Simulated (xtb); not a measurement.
C₄H₆, triplet, at a GFN2-xTB geometry (a higher spin typed on purpose: for a closed-shell molecule this is an excited state).

xtb was given this input:
```
$ xtb mol.xyz --gfn 2 --uhf 2 --alpb dmf --json

# file mol.xyz
10

C      1.75459894     0.26377965    -0.67660968
C      0.65006782    -0.06047826     0.17782132
C     -0.68699479     0.05653341    -0.16793300
C     -1.72770442    -0.25764166     0.66056493
H      2.19484393     1.24621075    -0.67237424
H      2.20858178    -0.47942751    -1.30949762
H      0.87209543    -0.42840088     1.17912116
H     -0.91126285     0.42192830    -1.16243482
H     -2.74878768    -0.14912379     0.34462915
H     -1.55527588    -0.62434574     1.65749488
```

What does this run give for the partial charges in atom order, dipole moment?


```yaml
partial_charges_in_atom_order: C1 -0.12, C2 -0.03, C3 -0.03, C4 -0.10, H5 0.06, H6 0.06, H7 0.06, H8 0.04, H9 0.04, H10 0.04
dipole_moment: 0.41 D
```
